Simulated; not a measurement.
Au2+, configuration [Xe] 4f14 5d9. Method: scalar-relativistic Kohn-Sham, LDA (Slater exchange, Perdew-Wang correlation), spin-unpolarised, spherical densities, finite nucleus; Fermi nuclear charge, rms radius 5.4371 fm; computed with a radial shooting solver on a logarithmic mesh with Libxc functionals.

X-ray form factor f0, the Fourier transform of the density (f0(0) = 77):

sin(theta)/lambda (1/angstrom),f0 (electrons)
0.05,76.234
0.1,74.083
0.15,70.922
0.2,67.197
0.25,63.297
0.3,59.485
0.4,52.619
0.5,46.906
0.6,42.148
0.8,34.511
1,28.484
1.25,22.778
1.5,18.912
2,14.700

The calculation behind this took 0.15 s (wall time) on one thread (processor not recorded).
